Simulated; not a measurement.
Nudged elastic band run: ClH₃Sn

input.yaml

```yaml
crystal:
  periodic: [false, false, false]
  atoms:
    - { symbol: Sn, position_ang: [0.327951, 0.0, 0.072689] }
    - { symbol: Cl, position_ang: [0.722893, 0.0, 2.396138] }
    - { symbol: H, position_ang: [1.858376, 0.0, -0.67431] }
    - { symbol: H, position_ang: [-0.55831, 1.415266, -0.263058] }
    - { symbol: H, position_ang: [-0.55831, -1.415266, -0.263058] }
basis:
  gaussian: { orbitals: def2-SVP }
hamiltonian:
  xc: cam_b3lyp
  dispersion: d4
neb:
  order_check: false
  images: 5
  f_tol: 0.03
  max_iterations: 60
  optimiser: fire
  climbing: true
  final_atoms:
    - { symbol: Sn, position_ang: [-0.20057941, 0.0, -0.92294885] }
    - { symbol: Cl, position_ang: [1.54731655, 0.0, 1.49623956] }
    - { symbol: H, position_ang: [2.67164396, 0.0, 0.86322563] }
    - { symbol: H, position_ang: [-1.11289055, 1.269399, -0.08405767] }
    - { symbol: H, position_ang: [-1.11289055, -1.269399, -0.08405767] }
  initial_path:
    images:
      - { positions_ang: [[0.327951, 0.0, 0.072689], [0.722893, 0.0, 2.396138], [1.858376, 0.0, -0.67431], [-0.55831, 1.415266, -0.263058], [-0.55831, -1.415266, -0.263058]] }
      - { positions_ang: [[0.21884946, 0.0, 0.04815571], [0.98540745, 0.0, 2.30677071], [1.8776746, 0.0, -0.34751918], [-0.64466576, 1.41677733, -0.36950312], [-0.64466576, -1.41677733, -0.36950312]] }
      - { positions_ang: [[0.10974793, 0.0, 0.02362242], [1.2479219, 0.0, 2.21740342], [1.8969732, 0.0, -0.02072835], [-0.73102151, 1.41828867, -0.47594825], [-0.73102151, -1.41828867, -0.47594825]] }
      - { positions_ang: [[0.00064639, 0.0, -0.00091087], [1.51043635, 0.0, 2.12803613], [1.91627181, 0.0, 0.30606247], [-0.81737727, 1.4198, -0.58239337], [-0.81737727, -1.4198, -0.58239337]] }
      - { positions_ang: [[-0.06642888, 0.0, -0.30825686], [1.52272975, 0.0, 1.91743728], [2.16806252, 0.0, 0.49178352], [-0.9158817, 1.36966633, -0.41628147], [-0.9158817, -1.36966633, -0.41628147]] }
      - { positions_ang: [[-0.13350415, 0.0, -0.61560286], [1.53502315, 0.0, 1.70683842], [2.41985324, 0.0, 0.67750458], [-1.01438612, 1.31953267, -0.25016957], [-1.01438612, -1.31953267, -0.25016957]] }
      - { positions_ang: [[-0.20057941, 0.0, -0.92294885], [1.54731655, 0.0, 1.49623956], [2.67164396, 0.0, 0.86322563], [-1.11289055, 1.269399, -0.08405767], [-1.11289055, -1.269399, -0.08405767]] }
```

Command:

```bash
$ dft run input.yaml --threads 1 --pin off --max-ram 2048MiB --backend cpu --events-out ev --progress --plain --runs-dir out
```

Output, in part (warnings, iteration lines, the closing report on the highest movable image, with atoms numbered from 0):

```
NEB end point (image 0): max|allowed force component| = 6.837e-3 eV/Å (the criterion of neb.relax_end_points is 1.000e-2)
NEB end point (image 6): max|allowed force component| = 1.833e-2 eV/Å (the criterion of neb.relax_end_points is 1.000e-2)
NEB iter   1: max|band force component| = 3.985e0 eV/Å  barrier→ = 3.0543 eV  barrier← = 1.7137 eV  Δτ_max = 0.0598 Å  (180 SCF iters)
NEB iter   2: max|band force component| = 2.566e0 eV/Å  barrier→ = 2.6350 eV  barrier← = 1.2944 eV  Δτ_max = 0.0991 Å  (149 SCF iters)
NEB iter   3: max|band force component| = 1.474e0 eV/Å  barrier→ = 2.2437 eV  barrier← = 0.9031 eV  Δτ_max = 0.0284 Å  (145 SCF iters)
NEB iter   4: max|band force component| = 1.345e0 eV/Å  barrier→ = 2.1799 eV  barrier← = 0.8394 eV  Δτ_max = 0.0524 Å  (137 SCF iters)
NEB iter   5: max|band force component| = 1.057e0 eV/Å  barrier→ = 2.0764 eV  barrier← = 0.7358 eV  Δτ_max = 0.0163 Å  (139 SCF iters)
NEB iter   6: max|band force component| = 9.354e-1 eV/Å  barrier→ = 2.0423 eV  barrier← = 0.7017 eV  Δτ_max = 0.0311 Å  (135 SCF iters)
NEB iter   7: max|band force component| = 7.378e-1 eV/Å  barrier→ = 2.0051 eV  barrier← = 0.6645 eV  Δτ_max = 0.0115 Å  (139 SCF iters)
NEB iter   8: max|band force component| = 6.463e-1 eV/Å  barrier→ = 2.0041 eV  barrier← = 0.6635 eV  Δτ_max = 0.0219 Å  (121 SCF iters)
NEB iter   9: max|band force component| = 5.583e-1 eV/Å  barrier→ = 2.0050 eV  barrier← = 0.6645 eV  Δτ_max = 0.0085 Å  (138 SCF iters)
NEB iter  10: max|band force component| = 5.303e-1 eV/Å  barrier→ = 2.0066 eV  barrier← = 0.6660 eV  Δτ_max = 0.0167 Å  (122 SCF iters)
NEB iter  11: max|band force component| = 1.209e0 eV/Å  barrier→ = 2.0108 eV  barrier← = 0.6702 eV  CI = image 3  Δτ_max = 0.0174 Å  (129 SCF iters)
NEB iter  12: max|band force component| = 1.101e0 eV/Å  barrier→ = 2.0494 eV  barrier← = 0.7089 eV  CI = image 3  Δτ_max = 0.0333 Å  (124 SCF iters)
NEB iter  13: max|band force component| = 8.708e-1 eV/Å  barrier→ = 2.1111 eV  barrier← = 0.7705 eV  CI = image 3  Δτ_max = 0.0452 Å  (133 SCF iters)
NEB iter  14: max|band force component| = 6.520e-1 eV/Å  barrier→ = 2.1635 eV  barrier← = 0.8230 eV  CI = image 3  Δτ_max = 0.0512 Å  (135 SCF iters)
NEB iter  15: max|band force component| = 7.466e-1 eV/Å  barrier→ = 2.1735 eV  barrier← = 0.8329 eV  CI = image 3  Δτ_max = 0.0484 Å  (132 SCF iters)
NEB iter  16: max|band force component| = 8.114e-1 eV/Å  barrier→ = 2.1370 eV  barrier← = 0.7964 eV  CI = image 3  Δτ_max = 0.0121 Å  (134 SCF iters)
NEB iter  17: max|band force component| = 6.693e-1 eV/Å  barrier→ = 2.1402 eV  barrier← = 0.7996 eV  CI = image 3  Δτ_max = 0.0220 Å  (124 SCF iters)
NEB iter  18: max|band force component| = 4.152e-1 eV/Å  barrier→ = 2.1455 eV  barrier← = 0.8049 eV  CI = image 3  Δτ_max = 0.0277 Å  (134 SCF iters)
NEB iter  19: max|band force component| = 3.429e-1 eV/Å  barrier→ = 2.1504 eV  barrier← = 0.8098 eV  CI = image 3  Δτ_max = 0.0273 Å  (131 SCF iters)
NEB iter  20: max|band force component| = 2.201e-1 eV/Å  barrier→ = 2.1513 eV  barrier← = 0.8108 eV  CI = image 3  Δτ_max = 0.0039 Å  (135 SCF iters)
NEB iter  21: max|band force component| = 2.097e-1 eV/Å  barrier→ = 2.1501 eV  barrier← = 0.8095 eV  CI = image 3  Δτ_max = 0.0076 Å  (110 SCF iters)
NEB iter  22: max|band force component| = 1.884e-1 eV/Å  barrier→ = 2.1483 eV  barrier← = 0.8077 eV  CI = image 3  Δτ_max = 0.0108 Å  (116 SCF iters)
NEB iter  23: max|band force component| = 1.566e-1 eV/Å  barrier→ = 2.1467 eV  barrier← = 0.8061 eV  CI = image 3  Δτ_max = 0.0135 Å  (115 SCF iters)
NEB iter  24: max|band force component| = 1.236e-1 eV/Å  barrier→ = 2.1457 eV  barrier← = 0.8051 eV  CI = image 3  Δτ_max = 0.0019 Å  (123 SCF iters)
NEB iter  25: max|band force component| = 1.166e-1 eV/Å  barrier→ = 2.1453 eV  barrier← = 0.8047 eV  CI = image 3  Δτ_max = 0.0038 Å  (102 SCF iters)
NEB iter  26: max|band force component| = 1.143e-1 eV/Å  barrier→ = 2.1447 eV  barrier← = 0.8041 eV  CI = image 3  Δτ_max = 0.0057 Å  (109 SCF iters)
NEB iter  27: max|band force component| = 1.105e-1 eV/Å  barrier→ = 2.1440 eV  barrier← = 0.8034 eV  CI = image 3  Δτ_max = 0.0076 Å  (109 SCF iters)
NEB iter  28: max|band force component| = 1.049e-1 eV/Å  barrier→ = 2.1433 eV  barrier← = 0.8027 eV  CI = image 3  Δτ_max = 0.0017 Å  (111 SCF iters)
NEB iter  29: max|band force component| = 1.032e-1 eV/Å  barrier→ = 2.1431 eV  barrier← = 0.8026 eV  CI = image 3  Δτ_max = 0.0034 Å  (98 SCF iters)
NEB iter  30: max|band force component| = 9.920e-2 eV/Å  barrier→ = 2.1429 eV  barrier← = 0.8023 eV  CI = image 3  Δτ_max = 0.0050 Å  (101 SCF iters)
NEB iter  31: max|band force component| = 9.218e-2 eV/Å  barrier→ = 2.1426 eV  barrier← = 0.8020 eV  CI = image 3  Δτ_max = 0.0065 Å  (104 SCF iters)
NEB iter  32: max|band force component| = 8.169e-2 eV/Å  barrier→ = 2.1422 eV  barrier← = 0.8016 eV  CI = image 3  Δτ_max = 0.0078 Å  (108 SCF iters)
NEB iter  33: max|band force component| = 6.810e-2 eV/Å  barrier→ = 2.1418 eV  barrier← = 0.8012 eV  CI = image 3  Δτ_max = 0.0089 Å  (108 SCF iters)
NEB iter  34: max|band force component| = 5.265e-2 eV/Å  barrier→ = 2.1415 eV  barrier← = 0.8009 eV  CI = image 3  Δτ_max = 0.0107 Å  (107 SCF iters)
NEB iter  35: max|band force component| = 3.535e-2 eV/Å  barrier→ = 2.1412 eV  barrier← = 0.8006 eV  CI = image 3  Δτ_max = 0.0121 Å  (113 SCF iters)
NEB iter  36: max|band force component| = 3.462e-2 eV/Å  barrier→ = 2.1411 eV  barrier← = 0.8005 eV  CI = image 3  Δτ_max = 0.0129 Å  (113 SCF iters)
NEB iter  37: max|band force component| = 3.122e-2 eV/Å  barrier→ = 2.1411 eV  barrier← = 0.8005 eV  CI = image 3  Δτ_max = 0.0009 Å  (114 SCF iters)
NEB iter  38: max|band force component| = 2.759e-2 eV/Å  barrier→ = 2.1411 eV  barrier← = 0.8005 eV  CI = image 3  Δτ_max = 0.0000 Å  (221 SCF iters)
Total energy: -18397.09822564 eV, -676.0808897913 hartree
Atom 0 at     0.244235    -0.000000    -0.439622 Å, force    -0.003163     0.000000    -0.006074 eV/Å
Atom 1 at     1.312897     0.000000     2.008094 Å, force     0.007919     0.000000     0.009968 eV/Å
Atom 2 at     1.843275    -0.000000     0.392194 Å, force     0.001221     0.000000     0.001929 eV/Å
Atom 3 at    -0.803904     1.364708    -0.346133 Å, force    -0.002988    -0.001835    -0.002911 eV/Å
Atom 4 at    -0.803904    -1.364708    -0.346133 Å, force    -0.002988     0.001835    -0.002911 eV/Å
Dipole moment:    -0.105944    -0.000000    -0.516655 e Å
```

The run converged. Another band between the same ends (5 images) ends at a top of the same energy, where a vibrational analysis finds 1 clearly imaginary mode. The orbitals stay closed-shell, which can raise the energy where a bond breaks towards radicals; this wasn't checked here.

Final band (atoms are numbered from 1 in the order of the input):

```csv
image,path coordinate (Å),energy (kcal/mol),Sn1–H3 (Å),Cl2–H3 (Å)
0,0.00,0.0,1.70,3.27
1,0.49,6.4,1.68,2.78
2,0.99,29.5,1.68,2.22
3,1.48,49.4,1.80,1.70
4,1.96,37.0,2.26,1.33
5,2.43,32.6,2.83,1.29
6,2.90,30.9,3.38,1.29
```

Time of the run: 5.8 min on 1 thread of Arm Neoverse V2, with other jobs on the host, peak memory 0.13 GiB.
